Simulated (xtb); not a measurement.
xtb input (GFN1-xTB):

```bash
xtb mol.xyz --gfn 1 --sp --chrg -1 --uhf 1
```
mol.xyz:
```
4

Bi    -0.00000000     0.00000000    -0.00000000
F     -1.76855758    -1.28239615     0.00432289
F     -0.22619998     2.17255446    -0.03457102
F      1.99475756    -0.89015832     0.03024813
```

Output:

```
-----------------------------------------------------------
     |                   =====================                   |
     |                           x T B                           |
     |                   =====================                   |
     |                         S. Grimme                         |
     |          Mulliken Center for Theoretical Chemistry        |
     |                    University of Bonn                     |
      -----------------------------------------------------------

   xtb is free software: you can redistribute it and/or modify it under
   the terms of the GNU Lesser General Public License as published by
   the Free Software Foundation, either version 3 of the License, or
   (at your option) any later version.

   xtb is distributed in the hope that it will be useful,
   but WITHOUT ANY WARRANTY; without even the implied warranty of
   MERCHANTABILITY or FITNESS FOR A PARTICULAR PURPOSE.  See the
   GNU Lesser General Public License for more details.

   Cite this work as:
   * C. Bannwarth, E. Caldeweyher, S. Ehlert, A. Hansen, P. Pracht,
     J. Seibert, S. Spicher, S. Grimme, WIREs Comput. Mol. Sci., 2020, 11,
     e01493. DOI: 10.1002/wcms.1493

   for GFN2-xTB:
   * C. Bannwarth, S. Ehlert and S. Grimme., J. Chem. Theory Comput., 2019,
     15, 1652-1671. DOI: 10.1021/acs.jctc.8b01176
   for GFN1-xTB:
   * S. Grimme, C. Bannwarth, P. Shushkov, J. Chem. Theory Comput., 2017,
     13, 1989-2009. DOI: 10.1021/acs.jctc.7b00118
   for GFN0-xTB:
   * P. Pracht, E. Caldeweyher, S. Ehlert, S. Grimme, ChemRxiv, 2019, preprint.
     DOI: 10.26434/chemrxiv.8326202.v1
   for GFN-FF:
   * S. Spicher and S. Grimme, Angew. Chem. Int. Ed., 2020, 59, 15665-15673.
     DOI: 10.1002/anie.202004239

   for ALPB and GBSA implicit solvation:
   * S. Ehlert, M. Stahn, S. Spicher, S. Grimme, J. Chem. Theory Comput.,
     2021, 17, 4250-4261. DOI: 10.1021/acs.jctc.1c00471

   for ddCOSMO and CPCM-X implicit solvation:
   * M. Stahn, S. Ehlert, S. Grimme, J. Phys. Chem. A,
     2023, XX, XXXX-XXXX. DOI: 10.1021/acs.jpca.3c04382

   for DFT-D4:
   * E. Caldeweyher, C. Bannwarth and S. Grimme, J. Chem. Phys., 2017,
     147, 034112. DOI: 10.1063/1.4993215
   * E. Caldeweyher, S. Ehlert, A. Hansen, H. Neugebauer, S. Spicher,
     C. Bannwarth and S. Grimme, J. Chem. Phys., 2019, 150, 154122.
     DOI: 10.1063/1.5090222
   * E. Caldeweyher, J.-M. Mewes, S. Ehlert and S. Grimme, Phys. Chem. Chem. Phys.
     2020, 22, 8499-8512. DOI: 10.1039/D0CP00502A

   for sTDA-xTB:
   * S. Grimme and C. Bannwarth, J. Chem. Phys., 2016, 145, 054103.
     DOI: 10.1063/1.4959605

   in the mass-spec context:
   * V. Asgeirsson, C. Bauer and S. Grimme, Chem. Sci., 2017, 8, 4879.
     DOI: 10.1039/c7sc00601b
   * J. Koopman and S. Grimme, ACS Omega 2019, 4, 12, 15120-15133.
     DOI: 10.1021/acsomega.9b02011

   for metadynamics refer to:
   * S. Grimme, J. Chem. Theory Comput., 2019, 155, 2847-2862
     DOI: 10.1021/acs.jctc.9b00143

   for SPH calculations refer to:
   * S. Spicher and S. Grimme, J. Chem. Theory Comput., 2021, 17, 1701-1714
     DOI: 10.1021/acs.jctc.0c01306

   for ONIOM refer to:
   * C. Plett, A. Katbashev, S. Ehlert, S. Grimme, M. Bursch,
     Phys. Chem. Chem. Phys., 2023, 25, 17860-17868. DOI: 10.1039/D3CP02178E

   for DIPRO refer to:
   * J. Kohn, N. Gildemeister, S. Grimme, D. Fazzi, A. Hansen,
     J. Chem. Phys., 2023, just accepted.

   for PTB refer to:
   * S. Grimme, M. Mueller, A. Hansen, J. Chem. Phys., 2023, 158, 124111.
     DOI: 10.1063/5.0137838

   with help from (in alphabetical order)
   P. Atkinson, C. Bannwarth, F. Bohle, G. Brandenburg, E. Caldeweyher
   M. Checinski, S. Dohm, S. Ehlert, S. Ehrlich, I. Gerasimov, C. Hölzer
   A. Katbashev, J. Kohn, J. Koopman, C. Lavigne, S. Lehtola, F. März, M. Müller,
   F. Musil, H. Neugebauer, J. Pisarek, C. Plett, P. Pracht, F. Pultar,
   J. Seibert, P. Shushkov, S. Spicher, M. Stahn, M. Steiner, T. Strunk,
   J. Stückrath, T. Rose, and J. Unsleber

   ID    Z sym.   atoms
    1   83 Bi     1
    2    9 F      2-4

           -------------------------------------------------
          |                Calculation Setup                |
           -------------------------------------------------

           -------------------------------------------------
          |                 G F N 1 - x T B                 |
           -------------------------------------------------

        Reference                      10.1021/acs.jctc.7b00118
      * Hamiltonian:
        H0-scaling (s, p, d)           1.850000    2.250000    2.000000
        zeta-weighting                 0.000000
      * Dispersion:
        s8                             2.400000
        a1                             0.630000
        a2                             5.000000
        s9                             0.000000
      * Repulsion:
        kExp                           1.500000
        rExp                           1.000000
      * Coulomb:
        alpha                          2.000000
        third order                    atomic
        anisotropic                    false
      * Halogen bond correction:
        rad-scale                      1.300000
        damping                        0.440000

          ...................................................
          :                      SETUP                      :
          :.................................................:
          :  # basis functions                  16          :
          :  # atomic orbitals                  16          :
          :  # shells                            8          :
          :  # electrons                        27          :
          :  # halogen bonds                     0          :
          :  max. iterations                   250          :
          :  Hamiltonian                  GFN1-xTB          :
          :  restarted?                      false          :
          :  GBSA solvation                  false          :
          :  PC potential                    false          :
          :  electronic temp.          300.0000000     K    :
          :  accuracy                    1.0000000          :
          :  -> integral cutoff          0.2500000E+02      :
          :  -> integral neglect         0.1000000E-07      :
          :  -> SCF convergence          0.1000000E-05 Eh   :
          :  -> wf. convergence          0.2000000E-04 e    :
          :  Broyden damping             0.4000000          :
          :  net charge                         -1          :
          :  unpaired electrons                  1          :
          ...................................................

 iter      E             dE          RMSdq      gap      omega  full diag
   1    -17.8700820 -0.178701E+02  0.709E+00    3.45       0.0  T
   2    -17.9176126 -0.475307E-01  0.227E+00    3.68       1.0  T
   3    -17.9178141 -0.201467E-03  0.763E-01    3.71       1.0  T
   4    -17.9177409  0.732396E-04  0.299E-01    3.68       1.0  T
   5    -17.9179850 -0.244144E-03  0.499E-02    3.70       1.0  T
   6    -17.9179919 -0.690272E-05  0.668E-03    3.69       7.5  T
   7    -17.9179920 -0.125914E-06  0.128E-03    3.69      39.1  T
   8    -17.9179920 -0.520448E-08  0.423E-05    3.69    1181.1  T
   9    -17.9179920 -0.554579E-11  0.229E-09    3.69  100000.0  T

   *** convergence criteria satisfied after 9 iterations ***

         #    Occupation            Energy/Eh            Energy/eV
      -------------------------------------------------------------
         1        2.0000           -0.6905104             -18.7897
       ...           ...                  ...                  ...
         8        2.0000           -0.2535894              -6.9005
         9        2.0000           -0.2535894              -6.9005
        10        2.0000           -0.2535705              -6.9000
        11        2.0000           -0.2535705              -6.9000
        12        2.0000           -0.2535276              -6.8988
        13        2.0000           -0.2284167              -6.2155
        14        1.0000           -0.1450360              -3.9466 (HOMO)
        15                         -0.0092588              -0.2519 (LUMO)
        16                         -0.0092588              -0.2519
      -------------------------------------------------------------
                  HL-Gap            0.1357772 Eh            3.6947 eV
             Fermi-level           -0.1319369 Eh           -3.5902 eV

 SCC (total)                   0 d,  0 h,  0 min,  0.005 sec
 SCC setup                      ...        0 min,  0.000 sec (  3.371%)
 Dispersion                     ...        0 min,  0.000 sec (  1.779%)
 classical contributions        ...        0 min,  0.000 sec (  0.986%)
 integral evaluation            ...        0 min,  0.001 sec ( 21.373%)
 iterations                     ...        0 min,  0.002 sec ( 40.421%)
 molecular gradient             ...        0 min,  0.001 sec ( 26.153%)
 printout                       ...        0 min,  0.000 sec (  5.472%)

         :::::::::::::::::::::::::::::::::::::::::::::::::::::
         ::                     SUMMARY                     ::
         :::::::::::::::::::::::::::::::::::::::::::::::::::::
         :: total energy             -17.918133939227 Eh    ::
         :: gradient norm              0.012886120019 Eh/a0 ::
         :: HOMO-LUMO gap              3.694685296120 eV    ::
         ::.................................................::
         :: SCC energy               -17.917992045651 Eh    ::
         :: -> electrostatic           0.333042999898 Eh    ::
         :: repulsion energy           0.000523435280 Eh    ::
         :: dispersion energy         -0.000665328856 Eh    ::
         :: halogen bond corr.         0.000000000000 Eh    ::
         :: add. restraining           0.000000000000 Eh    ::
         :: total charge              -1.000000000000 e     ::
         :::::::::::::::::::::::::::::::::::::::::::::::::::::

           -------------------------------------------------
          |                Property Printout                |
           -------------------------------------------------

    * Orbital Energies and Occupations

         #    Occupation            Energy/Eh            Energy/eV
      -------------------------------------------------------------
         1        2.0000           -0.6905104             -18.7897
         2        2.0000           -0.5286946             -14.3865
         3        2.0000           -0.5286946             -14.3865
         4        2.0000           -0.5078144             -13.8183
         5        2.0000           -0.2811569              -7.6507
         6        2.0000           -0.2811569              -7.6507
         7        2.0000           -0.2654029              -7.2220
         8        2.0000           -0.2535894              -6.9005
         9        2.0000           -0.2535894              -6.9005
        10        2.0000           -0.2535705              -6.9000
        11        2.0000           -0.2535705              -6.9000
        12        2.0000           -0.2535276              -6.8988
        13        2.0000           -0.2284167              -6.2155
        14        1.0000           -0.1450360              -3.9466 (HOMO)
        15                         -0.0092588              -0.2519 (LUMO)
        16                         -0.0092588              -0.2519
      -------------------------------------------------------------
                  HL-Gap            0.1357772 Eh            3.6947 eV
             Fermi-level           -0.1319369 Eh           -3.5902 eV

  Mulliken/CM5 charges         n(s)   n(p)   n(d)
     1Bi    0.89889  0.98748   2.000  2.101  0.000
     2F    -0.63296 -0.66249   1.934  5.699  0.000
     3F    -0.63296 -0.66249   1.934  5.699  0.000
Note: The following floating-point exceptions are signalling: IEEE_DENORMAL
normal termination of xtb
     4F    -0.63296 -0.66249   1.934  5.699  0.000

Wiberg/Mayer (AO) data.
largest (>0.10) Wiberg bond orders for each atom

 ---------------------------------------------------------------------------
     #   Z sym  total        # sym  WBO       # sym  WBO       # sym  WBO
 ---------------------------------------------------------------------------
     1  83 Bi   1.699 --     3 F    0.566     2 F    0.566     4 F    0.566
     2   9 F    0.642 --     1 Bi   0.566
     3   9 F    0.642 --     1 Bi   0.566
     4   9 F    0.642 --     1 Bi   0.566
 ---------------------------------------------------------------------------

Topologies differ in total number of bonds
Writing topology from bond orders to xtbtopo.mol

 dipole moment from electron density (au)
     X       Y       Z
  -0.0000   0.0000  -0.0000  total (Debye):    0.000

           -------------------------------------------------
          | TOTAL ENERGY              -17.918133939227 Eh   |
          | GRADIENT NORM               0.012886120019 Eh/α |
          | HOMO-LUMO GAP               3.694685296120 eV   |
           -------------------------------------------------

------------------------------------------------------------------------
------------------------------------------------------------------------
 total:
 SCF:
```
